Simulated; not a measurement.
Neutral hassium, 108 electrons, occupied as [Rn] 5f14 6d6 7s2 (the NIST ground configuration).

Calculated with a radial shooting solver on a logarithmic mesh with Libxc functionals: Dirac Kohn-Sham, LDA (Slater exchange, VWN5 correlation), spin-unpolarised, spherical densities, point nucleus; open shells fill j = l - 1/2 first.

Energy parts (Ry):
total: -85888.0237
kinetic: 119901.8373
electron-nucleus: -235512.9215
Hartree: 30990.2018
exchange-correlation: -1267.1413

Orbitals (lengths in bohr, moments of r in powers of bohr):
\begin{tabular}{lrrr}
orbital & occ. & eigenvalue (Ry) & <r^4> \\ \hline
1s1/2 & 2 & -12815.87 & 7.732e-08 \\
2s1/2 & 2 & -2558.249 & 9.540e-06 \\
2p1/2 & 2 & -2476.045 & 5.145e-06 \\
2p3/2 & 4 & -1825.042 & 0.00001387 \\
3s1/2 & 2 & -677.4250 & 0.0003429 \\
3p1/2 & 2 & -640.7786 & 0.0002821 \\
3p3/2 & 4 & -484.6216 & 0.0005768 \\
3d3/2 & 4 & -431.7844 & 0.0003498 \\
3d5/2 & 6 & -404.0023 & 0.0004212 \\
4s1/2 & 2 & -188.8695 & 0.006517 \\
4p1/2 & 2 & -171.7826 & 0.006391 \\
4p3/2 & 4 & -127.9414 & 0.01189 \\
4d3/2 & 4 & -102.5632 & 0.01143 \\
4d5/2 & 6 & -95.24942 & 0.01333 \\
4f5/2 & 6 & -61.83456 & 0.01130 \\
4f7/2 & 8 & -59.71651 & 0.01214 \\
5s1/2 & 2 & -46.81069 & 0.09773 \\
5p1/2 & 2 & -39.46597 & 0.1094 \\
5p3/2 & 4 & -27.24648 & 0.2054 \\
5d3/2 & 4 & -16.90996 & 0.2858 \\
5d5/2 & 6 & -15.15728 & 0.3386 \\
5f5/2 & 6 & -3.24124 & 0.9820 \\
5f7/2 & 8 & -2.91103 & 1.105 \\
6s1/2 & 2 & -7.66832 & 1.950 \\
6p1/2 & 2 & -5.22672 & 2.814 \\
6p3/2 & 4 & -2.97393 & 6.627 \\
6d3/2 & 4 & -0.45787 & 43.42 \\
6d5/2 & 2 & -0.31909 & 69.19 \\
7s1/2 & 2 & -0.57545 & 123.5 \\
7p1/2 & 0 & -0.18463 & 473.8 \\
7p3/2 & 0 & -0.06435 & 2040 \\
\end{tabular}

The highest occupied level is 6d5/2 at -4.341 eV. For comparison, the ionisation energy in NIST's Atomic Spectra Database is 7.6 eV (semi-empirical). In exact Kohn-Sham theory the highest level is minus the ionisation energy, but local and semilocal functionals leave it too shallow, through self-interaction and a potential that decays too fast; potentials with the right tail come closer. The density falls to 0.001 e/bohr^3 at r = 4.62 bohr. Summed over all electrons, <r^2> = 82.86 bohr^2, which gives a Langevin (diamagnetic) susceptibility term of -65.6 x 10^-6 cm^3/mol.

Beside tabulated values, note that spin-unpolarised runs miss the spin-polarisation part of the exchange energy of open shells.

The run behind this took 0.27 s (wall time) on one thread (processor not recorded).
